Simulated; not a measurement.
Sg III, 104 electrons, occupied as [Rn] 5f14 6d3 7s1 (the NIST ground configuration).

Calculated with a radial shooting solver on a logarithmic mesh with Libxc functionals: Dirac Kohn-Sham, PBE, spin-unpolarised, spherical densities, point nucleus; open shells fill j = l - 1/2 first.

Energy parts (hartree):
total: -40827.3981
kinetic: 55852.1568
electron-nucleus: -110797.5162
Hartree: 14747.8112
exchange-correlation: -629.8500

Orbitals (lengths in bohr, moments of r in powers of bohr):
[
 {"orbital": "1s1/2", "occ.": "2", "eigenvalue (hartree)": "-6098.838", "<1/r>": "165.8", "<r>": "0.01081", "small-component weight": "1.81e-01"},
 {"orbital": "2s1/2", "occ.": "2", "eigenvalue (hartree)": "-1207.322", "<1/r>": "43.44", "<r>": "0.04451", "small-component weight": "4.39e-02"},
 {"orbital": "2p1/2", "occ.": "2", "eigenvalue (hartree)": "-1167.839", "<1/r>": "43.14", "<r>": "0.03519", "small-component weight": "4.41e-02"},
 {"orbital": "2p3/2", "occ.": "4", "eigenvalue (hartree)": "-873.9745", "<1/r>": "26.91", "<r>": "0.04757", "small-component weight": "3.45e-02"},
 {"orbital": "3s1/2", "occ.": "2", "eigenvalue (hartree)": "-318.4480", "<1/r>": "15.37", "<r>": "0.1172", "small-component weight": "1.53e-02"},
 {"orbital": "3p1/2", "occ.": "2", "eigenvalue (hartree)": "-300.8194", "<1/r>": "15.21", "<r>": "0.1092", "small-component weight": "1.53e-02"},
 {"orbital": "3p3/2", "occ.": "4", "eigenvalue (hartree)": "-230.6327", "<1/r>": "10.88", "<r>": "0.1313", "small-component weight": "1.25e-02"},
 {"orbital": "3d3/2", "occ.": "4", "eigenvalue (hartree)": "-204.9761", "<1/r>": "10.78", "<r>": "0.1122", "small-component weight": "1.24e-02"},
 {"orbital": "3d5/2", "occ.": "6", "eigenvalue (hartree)": "-192.2348", "<1/r>": "10.07", "<r>": "0.1184", "small-component weight": "1.17e-02"},
 {"orbital": "4s1/2", "occ.": "2", "eigenvalue (hartree)": "-88.28239", "<1/r>": "6.554", "<r>": "0.2521", "small-component weight": "5.86e-03"},
 {"orbital": "4p1/2", "occ.": "2", "eigenvalue (hartree)": "-80.08830", "<1/r>": "6.416", "<r>": "0.2487", "small-component weight": "5.75e-03"},
 {"orbital": "4p3/2", "occ.": "4", "eigenvalue (hartree)": "-60.54340", "<1/r>": "4.943", "<r>": "0.2898", "small-component weight": "4.66e-03"},
 {"orbital": "4d3/2", "occ.": "4", "eigenvalue (hartree)": "-48.28096", "<1/r>": "4.773", "<r>": "0.2821", "small-component weight": "4.44e-03"},
 {"orbital": "4d5/2", "occ.": "6", "eigenvalue (hartree)": "-44.96394", "<1/r>": "4.521", "<r>": "0.2934", "small-component weight": "4.20e-03"},
 {"orbital": "4f5/2", "occ.": "6", "eigenvalue (hartree)": "-28.82055", "<1/r>": "4.297", "<r>": "0.2738", "small-component weight": "3.85e-03"},
 {"orbital": "4f7/2", "occ.": "8", "eigenvalue (hartree)": "-27.86882", "<1/r>": "4.203", "<r>": "0.2791", "small-component weight": "3.76e-03"},
 {"orbital": "5s1/2", "occ.": "2", "eigenvalue (hartree)": "-21.87985", "<1/r>": "2.998", "<r>": "0.5054", "small-component weight": "2.13e-03"},
 {"orbital": "5p1/2", "occ.": "2", "eigenvalue (hartree)": "-18.40110", "<1/r>": "2.875", "<r>": "0.5179", "small-component weight": "2.01e-03"},
 {"orbital": "5p3/2", "occ.": "4", "eigenvalue (hartree)": "-13.07530", "<1/r>": "2.304", "<r>": "0.6019", "small-component weight": "1.58e-03"},
 {"orbital": "5d3/2", "occ.": "4", "eigenvalue (hartree)": "-8.15199", "<1/r>": "2.091", "<r>": "0.6471", "small-component weight": "1.35e-03"},
 {"orbital": "5d5/2", "occ.": "6", "eigenvalue (hartree)": "-7.38157", "<1/r>": "1.986", "<r>": "0.6741", "small-component weight": "1.26e-03"},
 {"orbital": "5f5/2", "occ.": "6", "eigenvalue (hartree)": "-1.78397", "<1/r>": "1.541", "<r>": "0.8526", "small-component weight": "8.01e-04"},
 {"orbital": "5f7/2", "occ.": "8", "eigenvalue (hartree)": "-1.64810", "<1/r>": "1.497", "<r>": "0.8765", "small-component weight": "7.63e-04"},
 {"orbital": "6s1/2", "occ.": "2", "eigenvalue (hartree)": "-3.96306", "<1/r>": "1.274", "<r>": "1.081", "small-component weight": "5.58e-04"},
 {"orbital": "6p1/2", "occ.": "2", "eigenvalue (hartree)": "-2.84643", "<1/r>": "1.148", "<r>": "1.181", "small-component weight": "4.64e-04"},
 {"orbital": "6p3/2", "occ.": "4", "eigenvalue (hartree)": "-1.91840", "<1/r>": "0.9035", "<r>": "1.436", "small-component weight": "3.12e-04"},
 {"orbital": "6d3/2", "occ.": "3", "eigenvalue (hartree)": "-0.76163", "<1/r>": "0.6353", "<r>": "2.008", "small-component weight": "1.52e-04"},
 {"orbital": "6d5/2", "occ.": "0", "eigenvalue (hartree)": "-0.69911", "<1/r>": "0.5943", "<r>": "2.135", "small-component weight": "1.33e-04"},
 {"orbital": "7s1/2", "occ.": "1", "eigenvalue (hartree)": "-0.79185", "<1/r>": "0.4750", "<r>": "2.676", "small-component weight": "9.01e-05"}
]

The highest occupied level is 6d3/2 at -20.725 eV. The density falls to 0.001 e/bohr^3 at r = 4.06 bohr. For comparison, the ionisation energy in NIST's Atomic Spectra Database is 25.8 eV (semi-empirical). In exact Kohn-Sham theory the highest level is minus the ionisation energy, but local and semilocal functionals leave it too shallow, through self-interaction and a potential that decays too fast; potentials with the right tail come closer. Summed over all electrons, <r^2> = 60.40 bohr^2, which gives a Langevin (diamagnetic) susceptibility term of -47.8 x 10^-6 cm^3/mol.

Beside tabulated values, note that spin-unpolarised runs miss the spin-polarisation part of the exchange energy of open shells.

Run time: the run behind this took 0.22 s of wall time on one thread (processor not recorded).
